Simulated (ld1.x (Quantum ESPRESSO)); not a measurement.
**Pseudopotential generation for Nb: PAW, PBEsol, scalar-relativistic.**

Nb (Z = 41), PAW, made with ld1.x (Quantum ESPRESSO) 7.5 (PBEsol, scalar-relativistic). Core [Ar] 3d10, reference 4s2 4p6 4d4 5s0.75 5p0.25. Waves: 4s (bound): rcut 1.50, rcutus 1.65 bohr; 5s (bound): rcut 1.50, rcutus 1.65 bohr; 4p (bound): rcut 2.20, rcutus 2.60 bohr; 5p (bound): rcut 2.20, rcutus 2.60 bohr; 4d (bound): rcut 0.60, rcutus 0.65 bohr; 4d channel at 4.85 Ry: rcut 0.60, rcutus 0.65 bohr. Local part: all-electron potential smoothed inside 0.75 bohr (lloc = -1). Core correction: Bessel-smoothed model core, default radius (core density twice the valence density). Augmentation charge: PSQ, inside the norm-conserving radii.

Q: Does this generation succeed?

A: No. ld1.x (Quantum ESPRESSO) 7.5 stopped with "compute_chi: chi too large beyond r_c": the function χ = (ε − T − V_loc)φ does not vanish beyond the cutoff radius.

The calculation behind this lasted 0.62 s of wall time on one thread (processor not recorded).
